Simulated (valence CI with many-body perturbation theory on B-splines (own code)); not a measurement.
Mt LXXVIII: electric-dipole lines

Calculated by valence CI with perturbative core correlation (CI+MBPT): four valence electrons over a frozen Dirac-Fock core [Ar] 3d10, radial functions for each j: 11 s, 11 p, 9 d, 7 f, 5 g, 2 h, 1 i, with the one-electron correlation potential Σ1, the two-electron term Σ2, the three-electron term Σ3, Breit, model QED; selected CI, second order for the rest (own B-spline code, finite nucleus).

No measured spectrum was set against this ion. As an estimate, large intervals hold to a few tenths of a per cent, small ones and those within an open d or f shell to about a per cent.

Lines 151 to 200 of 254 in falling wavelength, among levels below 18992 × 10³ cm⁻¹, chosen from the strongest by gf and those to the six lowest levels. Wavelengths and rates use the calculated energies. Electric multipoles are in the length gauge, E1 and E2 with the static RPA response of the core. Weak lines are less certain than strong ones. Lines between different terms over intervals too small for the method are left out, as are lines whose strength nearly cancels. The highest levels of a list are the least certain.

Levels are named by their leading jj configuration (3d3/2^4 stands for four electrons in 3d with j = 3/2), which in mixed levels can hold well under half, so a name can repeat and another be missing. Letters in brackets count levels of one name in rising energy.

```csv
λ vac (Å),Upper,Lower,A (s⁻¹),S (a.u.) with core polarisation,S without
12.07,(4p1/2^2 4p3/2^2) J=0,(4s 4p1/2^2 4p3/2) J=1,1.82e+13,1.58e-02,1.65e-02
12.05,(4p1/2^2 4p3/2 4d3/2) J=1,(4s 4p1/2^2 4d3/2) J=2,2.76e+12,7.16e-03,7.48e-03
12.05,(4s 4p1/2 4p3/2 4d3/2) J=0 [b],(4s^2 4p1/2 4d3/2) J=1,1.67e+13,1.44e-02,1.50e-02
12.04,(4s 4p1/2 4p3/2^2) J=1 [a],(4s^2 4p1/2 4p3/2) J=2,5.82e+11,1.50e-03,1.57e-03
12.03,(4p1/2^2 4p3/2 4d3/2) J=3,(4s 4p1/2^2 4d3/2) J=2,1.55e+13,9.36e-02,9.77e-02
12.03,(4s 4p1/2^2 4p3/2) J=1,(4s^2 4p1/2^2) J=0,1.33e+13,3.44e-02,3.59e-02
12.03,(4s 4p1/2 4p3/2 4d3/2) J=3 [b],(4s^2 4p1/2 4d3/2) J=2,1.18e+13,7.09e-02,7.41e-02
12.02,(4s 4p1/2 4p3/2^2) J=2 [b],(4s^2 4p1/2 4p3/2) J=2,2.34e+13,1.00e-01,1.05e-01
12.02,(4p1/2^2 4p3/2 4d3/2) J=0,(4s 4p1/2^2 4d3/2) J=1,9.79e+12,8.39e-03,8.75e-03
12.01,(4s 4p1/2 4p3/2 4d3/2) J=1 [b],(4s^2 4p1/2 4d3/2) J=2,1.21e+13,3.10e-02,3.24e-02
11.99,(4s 4p1/2 4p3/2^2) J=1 [b],(4s^2 4p1/2 4p3/2) J=2,2.13e+13,5.43e-02,5.67e-02
11.98,(4s 4p1/2 4p3/2 4d5/2) J=2 [c],(4s^2 4p1/2 4d5/2) J=3,1.35e+13,5.74e-02,5.99e-02
11.98,(4s 4p1/2 4p3/2 4d3/2) J=2 [c],(4s^2 4p1/2 4d3/2) J=2,1.99e+12,8.45e-03,8.83e-03
11.98,(4s 4p1/2 4p3/2 4d5/2) J=1 [c],(4s^2 4p1/2 4d5/2) J=2,7.20e+12,1.83e-02,1.91e-02
11.97,(4s 4p1/2 4p3/2 4d3/2) J=1 [c],(4s^2 4p1/2 4d3/2) J=2,1.31e+13,3.32e-02,3.46e-02
11.97,(4p1/2^2 4p3/2^2) J=2,(4s 4p1/2^2 4p3/2) J=2,8.28e+12,3.50e-02,3.65e-02
11.97,(4s 4p1/2 4p3/2 4d3/2) J=3 [c],(4s^2 4p1/2 4d3/2) J=2,1.32e+13,7.79e-02,8.13e-02
11.96,(4p1/2^2 4p3/2 4d3/2) J=1,(4s 4p1/2^2 4d3/2) J=1,9.09e+12,2.31e-02,2.40e-02
11.96,(4s 4p1/2 4p3/2 4d5/2) J=3 [d],(4s^2 4p1/2 4d5/2) J=3,1.47e+13,8.69e-02,9.07e-02
11.96,(4s 4p1/2 4p3/2^2) J=1 [a],(4s^2 4p1/2 4p3/2) J=1,1.76e+13,4.47e-02,4.66e-02
11.95,(4s 4p1/2 4p3/2 4d5/2) J=2 [c],(4s^2 4p1/2 4d5/2) J=2,1.91e+12,8.06e-03,8.40e-03
11.94,(4s 4p1/2 4p3/2^2) J=2 [b],(4s^2 4p1/2 4p3/2) J=1,2.66e+11,1.12e-03,1.16e-03
11.93,(4s 4p1/2 4p3/2 4d5/2) J=2 [d],(4s^2 4p1/2 4d5/2) J=3,6.27e+12,2.63e-02,2.74e-02
11.91,(4s 4p1/2 4p3/2^2) J=1 [b],(4s^2 4p1/2 4p3/2) J=1,8.08e+12,2.02e-02,2.11e-02
11.90,(4s 4p1/2 4p3/2 4d5/2) J=2 [d],(4s^2 4p1/2 4d5/2) J=2,1.21e+13,5.05e-02,5.27e-02
11.80,(4s 4p1/2 4p3/2 4d3/2) J=0 [a],(4s 4p1/2^2 4p3/2) J=1,2.84e+12,2.30e-03,2.40e-03
11.80,(4s 4p1/2 4p3/2 4d3/2) J=2 [a],(4s 4p1/2^2 4p3/2) J=1,1.28e+12,5.19e-03,5.43e-03
11.71,(4s 4p1/2 4p3/2 4d3/2) J=1 [d],(4s^2 4p1/2 4d3/2) J=2,3.17e+11,7.54e-04,7.88e-04
11.69,(4s 4p1/2 4p3/2 4d3/2) J=2 [d],(4s^2 4p1/2 4d3/2) J=2,3.39e+12,1.34e-02,1.40e-02
11.55,(4s 4p1/2 4p3/2 4d3/2) J=1 [a],(4s 4p1/2^2 4p3/2) J=2,2.99e+11,6.81e-04,7.13e-04
11.54,(4s 4p1/2 4p3/2 4d3/2) J=2 [a],(4s 4p1/2^2 4p3/2) J=2,2.28e+12,8.64e-03,9.02e-03
11.48,(4s 4p1/2 4p3/2 4d3/2) J=3 [a],(4s 4p1/2^2 4p3/2) J=2,4.72e+11,2.47e-03,2.59e-03
11.45,(4s 4p1/2 4p3/2 4d3/2) J=2 [b],(4s 4p1/2^2 4p3/2) J=1,3.43e+11,1.27e-03,1.33e-03
11.38,(4s 4p1/2 4p3/2 4d3/2) J=1 [b],(4s 4p1/2^2 4p3/2) J=1,9.98e+11,2.18e-03,2.28e-03
11.35,(4s 4p1/2 4p3/2 4d3/2) J=2 [c],(4s 4p1/2^2 4p3/2) J=1,1.28e+11,4.62e-04,4.81e-04
11.34,(4s 4p1/2 4p3/2 4d3/2) J=1 [c],(4s 4p1/2^2 4p3/2) J=1,1.00e+09,2.16e-06,2.27e-06
11.28,(4s^2 4d3/2^2) J=2,(4s^2 4p1/2 4d3/2) J=1,3.60e+13,1.28e-01,1.34e-01
11.20,(4s 4p1/2 4p3/2 4d3/2) J=2 [b],(4s 4p1/2^2 4p3/2) J=2,4.11e+12,1.43e-02,1.49e-02
11.17,(4s^2 4p3/2 4d3/2) J=2,(4s^2 4p1/2 4p3/2) J=2,2.36e+13,8.13e-02,8.51e-02
11.15,(4s 4p1/2 4p3/2 4d3/2) J=3 [b],(4s 4p1/2^2 4p3/2) J=2,1.50e+13,7.17e-02,7.51e-02
11.15,(4s^2 4p3/2 4d3/2) J=3,(4s^2 4p1/2 4p3/2) J=2,2.51e+13,1.20e-01,1.26e-01
11.14,(4s 4p1/2 4p3/2 4d3/2) J=1 [b],(4s 4p1/2^2 4p3/2) J=2,1.46e+13,2.98e-02,3.12e-02
11.14,(4s^2 4p3/2 4d3/2) J=1,(4s^2 4p1/2 4p3/2) J=2,3.99e+12,8.17e-03,8.55e-03
11.12,(4s^2 4d3/2^2) J=0,(4s^2 4p1/2 4d3/2) J=1,6.61e+13,4.48e-02,4.69e-02
11.11,(4s 4p1/2 4p3/2 4d3/2) J=2 [c],(4s 4p1/2^2 4p3/2) J=2,3.29e+13,1.11e-01,1.16e-01
11.11,(4s 4p1/2 4p3/2 4d3/2) J=1 [d],(4s 4p1/2^2 4p3/2) J=1,4.17e+13,8.46e-02,8.85e-02
11.10,(4s^2 4p3/2 4d3/2) J=2,(4s^2 4p1/2 4p3/2) J=1,1.56e+13,5.26e-02,5.50e-02
11.10,(4s 4p1/2 4p3/2 4d3/2) J=1 [c],(4s 4p1/2^2 4p3/2) J=2,1.49e+13,3.01e-02,3.15e-02
11.10,(4s 4p1/2 4p3/2 4d3/2) J=3 [c],(4s 4p1/2^2 4p3/2) J=2,1.47e+13,6.93e-02,7.26e-02
11.09,(4s 4p1/2 4p3/2 4d3/2) J=2 [d],(4s 4p1/2^2 4p3/2) J=1,2.44e+13,8.21e-02,8.60e-02
```

Time and hardware: the run behind this took 3.5 min on one thread of Arm Neoverse V1. The host was shared, so the time is rough.
